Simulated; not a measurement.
Es V, configuration [Rn] 5f8 6d1 (not the ground configuration). All-electron calculation, non-relativistic Kohn-Sham, PBEsol, spin-polarised, spherical densities, point nucleus; open shells are filled with parallel spins first (spin-orbit coupling, left out, can overturn this in heavy ions); relativity is left out, which matters for an element this heavy. Program: a radial shooting solver on a logarithmic mesh with Libxc functionals.

Normalised radial functions P(r) = r R(r), r in bohr:

r	6s up	6s down
0.0005918	0.0222	0.0218
0.0006945	0.0257	0.0253
0.0008085	0.0296	0.0291
0.0009488	0.0343	0.0337
0.001105	0.0393	0.0386
0.001296	0.0452	0.0444
0.001509	0.0515	0.0506
0.001771	0.0588	0.0577
0.002061	0.0663	0.0652
0.002419	0.0750	0.0736
0.002816	0.0836	0.0822
0.003305	0.0930	0.0914
0.003848	0.1019	0.1002
0.004515	0.1109	0.1089
0.005256	0.1183	0.1162
0.006168	0.1242	0.1221
0.007181	0.1271	0.1249
0.008427	0.1260	0.1238
0.00981	0.1197	0.1176
0.01151	0.1060	0.1042
0.0134	0.0852	0.0837
0.01573	0.0540	0.0531
0.01831	0.0156	0.0153
0.02149	-0.0330	-0.0324
0.02501	-0.0837	-0.0822
0.02935	-0.1363	-0.1340
0.03417	-0.1780	-0.1749
0.0401	-0.2027	-0.1992
0.04669	-0.1980	-0.1945
0.05479	-0.1549	-0.1522
0.06378	-0.0761	-0.0747
0.07485	0.0381	0.0375
0.08713	0.1554	0.1528
0.1023	0.2536	0.2492
0.119	0.2864	0.2814
0.1397	0.2278	0.2237
0.1626	0.0821	0.0805
0.1908	-0.1279	-0.1258
0.2222	-0.3105	-0.3052
0.2607	-0.3963	-0.3894
0.3035	-0.3192	-0.3134
0.3562	-0.0756	-0.0738
0.4146	0.2311	0.2277
0.4866	0.4953	0.4869
0.5665	0.5668	0.5564
0.6648	0.3920	0.3842
0.7739	0.0302	0.0291
0.9082	-0.4272	-0.4196
1.057	-0.7932	-0.7806
1.241	-0.9995	-0.9889
1.444	-0.9986	-0.9961
1.695	-0.8352	-0.8417
1.973	-0.6047	-0.6161
2.316	-0.3662	-0.3780
2.696	-0.1932	-0.2027
3.163	-0.0818	-0.0878
3.683	-0.0297	-0.0326
4.322	-0.0081	-0.0090
5.031	-0.0018	-0.0021
5.904	-0.0003	-0.0003
6.873	0.0000	0.0000
8.066	0.0000	0.0000
9.39	0.0000	0.0000

6s up: eigenvalue -84.711 eV, 5 radial nodes at r = 0.0193, 0.0712, 0.174, 0.370, 0.782 bohr, <r> = 1.44 bohr, 90 % of the charge inside 2.03 bohr. 6s down: eigenvalue -81.886 eV, 5 radial nodes at r = 0.0193, 0.0712, 0.174, 0.370, 0.782 bohr, <r> = 1.46 bohr, 90 % of the charge inside 2.05 bohr.

Run time: the calculation behind this took 0.24 s of wall time on one thread (processor not recorded).
